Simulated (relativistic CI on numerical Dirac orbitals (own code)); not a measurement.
# Forbidden transitions in Lv⁴⁹⁺

Calculated at this level of theory: Dirac-Coulomb-Breit CI, orbitals from a KLI potential per configuration, model QED (radiative potential, 1s self-energy scaled to tabulated hydrogen-like ionisation energies up to Z = 110 and extrapolated), unscaled Slater integrals (own radial code, finite nucleus).

Configuration list (outside the closed core [Kr] 4d10): 4f14.5s2.5p5, 4f14.5s2.5p4.5d, 4f14.5s.5p6, 4f14.5s2.5p4.5f, 4f14.5s.5p5.5d, 4f14.5s2.5p4.5g, 4f14.5s.5p5.5f, 4f14.5s2.5p3.5d.5f, 4f14.5s2.5p4.6s, 4f14.5s.5p5.5g, 4f13.5s2.5p6, 4f14.5s.5p4.5d2, 4f14.5p6.5d, 4f14.5s2.5p4.6p, 4f14.5p6.5f, 4f14.5s2.5p3.5f.6s, 4f14.5s.5p4.5d.6s, 4f14.5s2.5p4.6d, 4f14.5p6.6s, 4f14.5s.5p5.6s, 4f13.5s2.5p5.5d, 4f14.5s2.5p3.5f.5g, 4f14.5s.5p4.5d.5g, 4f14.5p6.5g, 4f14.5p5.5d2, 4f14.5p4.5d3, 4f14.5p4.5d2.5f, 4f14.5p4.5d2.5g, 4f14.5s2.5p3.5d.6s, 4f14.5s2.5p2.5d2.6s, 4f14.5s2.5p2.5d.5f.6s, 4f14.5s.5p3.5d2.6s, 4f14.5s2.5p2.5d.5g.6s, 4f14.5s.5p3.5d.5f.6s, 4f14.5s2.5p3.6s2, 4f14.5s2.5p2.5d.6s2, 4f14.5s2.5p2.5f.6s2, 4f14.5s.5p3.5d.6s2, 4f14.5s2.5p2.5g.6s2, 4f14.5s.5p3.5f.6s2. Double excitations out of closed p, d and f shells are left out; levels of such configurations are missing from the list, as are those of other unlisted configurations, and high levels can miss mixing partners. These lack a partner that the ground configuration has and come out too high: 4f14.5s2.5p4.6s, 4f13.5s2.5p6, 4f14.5s2.5p4.6p, 4f14.5s2.5p4.6d, 4f13.5s2.5p5.5d.

```csv
λ vac (Å),Lower,Upper,Type,A (s⁻¹),log gf
14.997,4f14.5s2.5p5 2P°_3/2 [1],4f13.5s2.5p6 2F°_7/2 [185],E2,8.83e+08,-3.62
17.373,4f14.5s2.5p4.5d 2F_7/2 [5],4f14.5s.5p4.5d2 2H_11/2 [229],E2,4.23e+09,-2.64
17.425,4f14.5s2.5p4.5d 2D_3/2 [6],4f14.5s.5p4.5d2 2P_1/2 [237],E2,5.75e+09,-3.28
17.446,4f14.5s2.5p4.5d 4D_5/2 [3],4f14.5s.5p4.5d2 4G_9/2 [220],E2,3.72e+09,-2.77
17.889,4f14.5s2.5p4.5d 2F_7/2 [5],4f14.5s.5p4.5d2 4G_11/2 [208],E2,1.18e+09,-3.17
17.930,4f14.5s2.5p4.5d 4D_5/2 [3],4f14.5s.5p4.5d2 6D_9/2 [206],E2,6.55e+08,-3.50
18.027,4f14.5s2.5p4.5d 4P_1/2 [4],4f14.5s.5p4.5d2 4P_5/2 [203],E2,8.87e+08,-3.59
18.056,4f14.5s2.5p4.5d 4F_9/2 [8],4f14.5s.5p4.5d2 6G_13/2 [251],E2,1.40e+09,-3.02
18.589,4f14.5s2.5p4.5d 4D_5/2 [3],4f14.5s.5p4.5d2 2D_3/2 [199],E2,1.66e+09,-3.46
18.628,4f14.5s2.5p4.5d 2F_7/2 [5],4f14.5s.5p4.5d2 2D_3/2 [199],E2,1.93e+09,-3.40
18.690,4f14.5s2.5p4.5d 4F_9/2 [8],4f14.5s.5p4.5d2 2H_11/2 [229],E2,9.64e+08,-3.22
18.840,4f14.5s2.5p4.5d 4D_3/2 [2],4f14.5s.5p4.5d2 4D_1/2 [189],E2,3.48e+09,-3.43
18.844,4f14.5s2.5p4.5d 4D_5/2 [3],4f14.5s.5p4.5d2 4F_3/2 [191],E2,2.21e+09,-3.33
18.857,4f14.5s2.5p4.5d 2F_7/2 [5],4f14.5s.5p4.5d2 2G_7/2 [194],E2,2.55e+09,-2.96
18.889,4f14.5s2.5p4.5d 2D_3/2 [6],4f14.5s.5p4.5d2 4P_1/2 [198],E2,3.14e+09,-3.47
18.891,4f14.5s2.5p4.5d 2F_7/2 [5],4f14.5s.5p4.5d2 2F_5/2 [190],E2,1.70e+09,-3.26
19.060,4f14.5s2.5p4.5d 4D_3/2 [2],4f14.5s.5p4.5d2 4P_5/2 [183],E2,1.15e+09,-3.43
19.119,4f14.5s2.5p4.5d 2D_3/2 [6],4f14.5s.5p4.5d2 4F_5/2 [193],E2,3.49e+09,-2.94
19.260,4f14.5s2.5p4.5d 2F_7/2 [7],4f14.5s.5p4.5d2 4G_11/2 [208],E2,2.64e+09,-2.75
19.270,4f14.5s2.5p4.5d 4D_5/2 [3],4f14.5s.5p4.5d2 4F_9/2 [178],E2,1.58e+09,-3.06
19.272,4f14.5s2.5p4.5d 4F_9/2 [8],4f14.5s.5p4.5d2 4H_13/2 [209],E2,2.73e+09,-2.67
19.302,4f14.5s2.5p4.5d 4D_3/2 [2],4f14.5s.5p4.5d2 4F_7/2 [173],E2,1.61e+09,-3.14
19.311,4f14.5s2.5p4.5d 2F_7/2 [5],4f14.5s.5p4.5d2 4F_9/2 [178],E2,2.72e+09,-2.82
19.348,4f14.5s2.5p4.5d 2F_7/2 [7],4f14.5s.5p4.5d2 6D_9/2 [206],E2,1.09e+09,-3.21
19.403,4f14.5s2.5p4.5d 4D_5/2 [3],4f14.5s.5p4.5d2 4F_7/2 [173],E2,9.18e+08,-3.38
19.494,4f14.5s2.5p4.5d 4F_9/2 [8],4f14.5s.5p4.5d2 6G_11/2 [202],E2,1.28e+09,-3.06
25.374,4f14.5s2.5p4.5d 4D_5/2 [3],4f14.5s2.5p3.5d.5f 2F_7/2 [79],E2,1.33e+09,-2.99
25.423,4f14.5s2.5p4.5d 4D_5/2 [3],4f14.5s2.5p3.5d.5f 2G_9/2 [78],E2,1.76e+09,-2.77
25.459,4f14.5s2.5p4.5d 4D_3/2 [2],4f14.5s2.5p3.5d.5f 2G_7/2 [72],E2,1.28e+09,-3.00
25.527,4f14.5s2.5p4.5d 2D_3/2 [6],4f14.5s2.5p3.5d.5f 2D_3/2 [84],E2,1.33e+09,-3.28
```

Terms are leading LS components. Brackets give the number of a level in order of energy, since labels repeat. The list gives strong lines, with weight on those to low levels, among the lowest 400 of 8548 levels, so that lines to higher ones, which can be the strongest, are missing. Levels whose partners in the same complex of configurations lie outside the list can be far off, and so can their lines. Rates are taken at the computed energies, electric ones in the length gauge.

At this charge energies of transitions that change n are usually good to better than 1 %, and those within a shell (Δn = 0) to a few per cent.

LS names give the leading component of a level, which can be under half, so a name can repeat, a term be missing and a line seem to break the LS rules.

The run behind this needed 11 s (wall time) on one thread of Arm Neoverse V2. The host was shared with other jobs, which can slow a run.
